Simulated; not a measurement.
Excited configurations of Cf I: one electron is placed in a higher orbital outside [Rn] 5f10 7s1. The ground configuration is [Rn] 5f10 7s2. Calculated with a radial shooting solver on a logarithmic mesh with Libxc functionals: scalar-relativistic Kohn-Sham, PBE, spin-polarised, spherical densities, point nucleus; open shells are filled with parallel spins first (spin-orbit coupling, left out, can overturn this in heavy ions). Excitation = E - E(ground); binding = E(ion) - E, where the ion is the core of charge +1; n* = 1/sqrt(2 binding) in atomic units, and the quantum defect is n - n*.

[
 {"outer orbital": "6d", "excitation (eV)": "2.498", "binding (eV)": "3.777", "n*": "1.898", "quantum defect": "4.102", "<r> (bohr)": "3.937"},
 {"outer orbital": "6f", "excitation (eV)": "5.295", "binding (eV)": "0.979", "n*": "3.728", "quantum defect": "2.272", "<r> (bohr)": "16.29"},
 {"outer orbital": "7p", "excitation (eV)": "2.675", "binding (eV)": "3.600", "n*": "1.944", "quantum defect": "5.056", "<r> (bohr)": "5.666"},
 {"outer orbital": "7d", "excitation (eV)": "4.756", "binding (eV)": "1.518", "n*": "2.994", "quantum defect": "4.006", "<r> (bohr)": "11.72"},
 {"outer orbital": "7f", "excitation (eV)": "5.580", "binding (eV)": "0.694", "n*": "4.427", "quantum defect": "2.573", "<r> (bohr)": "27.50"}
]

The Delta-SCF ionisation energy is 6.274 eV (NIST Atomic Spectra Database: 6.282 eV, measured). Self-interaction in the functional shifts the binding energies and quantum defects, so they are the method's values and not measured ones. Open shells are spherical and high-spin; term and fine-structure splittings are not resolved. Spin-orbit splitting is averaged out at the scalar-relativistic level.

Cost: 7 timed runs behind this needed 0.39 to 0.71 s of wall time each (median 0.43 s), on one thread (processor not recorded).
